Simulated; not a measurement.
Species: Es. Configuration: [Rn] 5f10 7s1 7p2 (not the ground configuration). Method: Dirac Kohn-Sham, LDA (Slater exchange, Perdew-Wang correlation), spin-unpolarised, spherical densities, point nucleus; open shells fill j = l - 1/2 first; computed with a radial shooting solver on a logarithmic mesh with Libxc functionals.

Spin-orbit splittings of the eigenvalues, e(l+1/2) - e(l-1/2), with zeta = 2 splitting/(2l+1) and mean radii in bohr:

2p: occ. 6; splitting (eV) 5552; zeta (eV) 3701; <r> j=l-1/2 0.04025; <r> j=l+1/2 0.05149
3p: occ. 6; splitting (eV) 1304; zeta (eV) 869.2; <r> j=l-1/2 0.1229; <r> j=l+1/2 0.1430
3d: occ. 10; splitting (eV) 252.2; zeta (eV) 100.9; <r> j=l-1/2 0.1228; <r> j=l+1/2 0.1285
4p: occ. 6; splitting (eV) 352.6; zeta (eV) 235.1; <r> j=l-1/2 0.2809; <r> j=l+1/2 0.3196
4d: occ. 10; splitting (eV) 62.84; zeta (eV) 25.13; <r> j=l-1/2 0.3134; <r> j=l+1/2 0.3245
4f: occ. 14; splitting (eV) 17.34; zeta (eV) 4.956; <r> j=l-1/2 0.3077; <r> j=l+1/2 0.3130
5p: occ. 6; splitting (eV) 91.13; zeta (eV) 60.75; <r> j=l-1/2 0.5956; <r> j=l+1/2 0.6771
5d: occ. 10; splitting (eV) 13.51; zeta (eV) 5.402; <r> j=l-1/2 0.7415; <r> j=l+1/2 0.7694
5f: occ. 10; splitting (eV) 1.889; zeta (eV) 0.5396; <r> j=l-1/2 1.092; <r> j=l+1/2 1.128
6p: occ. 6; splitting (eV) 14.62; zeta (eV) 9.746; <r> j=l-1/2 1.406; <r> j=l+1/2 1.669
7p: occ. 2; splitting (eV) 1.044; zeta (eV) 0.6958; <r> j=l-1/2 4.460; <r> j=l+1/2 5.384

Timing: the run behind this took 0.24 s of wall time on one thread of Intel Xeon Platinum 8375C. The host was shared with other jobs, which can slow a run.
